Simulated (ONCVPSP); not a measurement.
**francium (Fr), ONCV: configuration errors across variants**

- Element: francium
- Generator: ONCVPSP 4.0.1
- Type: optimised norm-conserving Vanderbilt (ONCV)
- Functional: PBE
- Relativity: scalar-relativistic
- Frozen core: [Xe] 4f14 5d10
- Valence charge: 9
- Reference configuration: 6s2 6p6 7s0.5 (charge +0.5)
- Partial waves: 6s+7s: rc 2.70 bohr, ncon 4, nbas 8, qcut 4.7 1/bohr, 3 projectors, debl 0.6 Ha; 6p: rc 3.40 bohr, ncon 4, nbas 7, qcut 4.2 1/bohr, 2 projectors, debl 2.9 Ha; d scattering state at 0.18 Ha: rc 2.90 bohr, ncon 3, nbas 7, qcut 3.7 1/bohr, 2 projectors, debl 3.3 Ha
- Local potential: polynomial inside 2.65 bohr (lpopt 2, dvloc0 0 Ha)
- Core correction: Teter function, fcfact 4.75, rcfact 1.3

In the d channel the program set the typed energies aside and used 0.050, 3.350 Ha.

All-electron excitation energies from the reference (eV): (1) 6s2 6p6 7s1 -1.534; (2) 6s2 6p6 7s0 2.501; (3) 6s2 6p6 7s0 7p1 0.073; (4) 6s2 6p6 6d1 7s0 0.392.

1 further variants failed, have other tests or too few solved ones, and are left out.

Errors AE − PS in meV (a dash: test not solved or not reliable):

```csv
change,(1),(2),(3),(4),bound ghosts,GHOST(+) flags above zero
base,+0.2,0.0,+7.2,-1.4,none,s
"core correction Teter function, fcfact 4.25, rcfact 1.3",+0.2,0.0,+7.2,-1.4,none,s
s: nproj 4,+0.2,0.0,+7.2,-1.4,none,s
p: rc 3.94,+0.2,+0.3,+22,-1.4,none,s
```

Task: Give the same row for: p: qcut 2.6.

Result: +0.1, 0.0, +8.4, -1.4; bound ghosts: none; GHOST(+) flags above zero: s.

Timing: 5 timed runs behind this took 8.2 to 9.6 s of wall time each (median 9.3 s), on one thread (processor not recorded).
